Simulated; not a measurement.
Reaction (redistribution): `[BH2][AlH][BH]O` + `[CH3][SnH]([OH])[OH]` → `[BH2][SnH]([OH])[OH]` + `[CH3][AlH][BH]O`

Computed with an electronic-structure code on PBE0-D4/def2-TZVP structures; ΔE is electronic, products minus reactants. CBS: MP2 limit from def2 TZ/QZ plus the TZ coupled-cluster correction, frozen cores. Functionals use def2-TZVPP. B3LYP here is the variant with VWN-RPA as its local correlation; programs differ in this. def2 core potentials past Kr. For Sn outer-core shells are correlated without core-valence functions, which leaves a few kJ/mol of doubt a bond. One conformer a species, not always the lowest.

```
             level  ΔE (kJ/mol)  difference from CCSD(T)/CBS
            PBE-D4         -8.6                          4.5
           PBE0-D4        -10.8                          2.3
          B3LYP-D4        -14.2                         -1.1
           ωB97X-V        -14.4                         -1.3
           ωB97M-V        -17.5                         -4.4
            B2PLYP        -15.4                         -2.3
               PBE         -8.4                          4.7
            r2SCAN        -11.3                          1.8
              PBE0        -10.6                          2.5
     HF/def2-TZVPP        -14.4                         -1.3
SCS-MP2/def2-TZVPP        -16.4                         -3.3
CCSD(T)/def2-TZVPP        -12.4                          0.7
SCS-MP2/def2-QZVPP        -17.0                         -3.9
      HF/CBS(def2)        -14.7                         -1.6
     MP2/CBS(def2)        -17.9                         -4.8
    CCSD/CBS(def2)        -13.4                         -0.3
       CCSD(T)/CBS        -13.1                            0
```

Largest T1 diagnostic among the species: 0.014.

CCSD(T)/CBS has its own doubt, a few kJ/mol and more with outer-core shells, so smaller differences from it don't rank the levels.

Wall-clock times of runs on species here (9 to 10 atoms): PBE-D4/def2-TZVPP single point (4 runs), 1.8 to 3.4 s each; B3LYP-D4/def2-TZVPP single point (4 runs), 3.1 to 5.5 s each; B97M-V/def2-TZVPP single point (3 runs), 7.5 to 11 s each; wB97M-V/def2-TZVPP single point (4 runs), 8.5 to 15 s each; PBE0-D4/def2-TZVP relaxation (4 runs), 19 s to 4.4 min each; PBE0-D4/def2-TZVP vibrational analysis (3 runs), 1.7 to 2.4 min each. They ran on 2 to 4 threads of Arm Neoverse V1 or Intel Xeon Platinum 8488C (where recorded). Some hosts were shared, and the program was a development build.
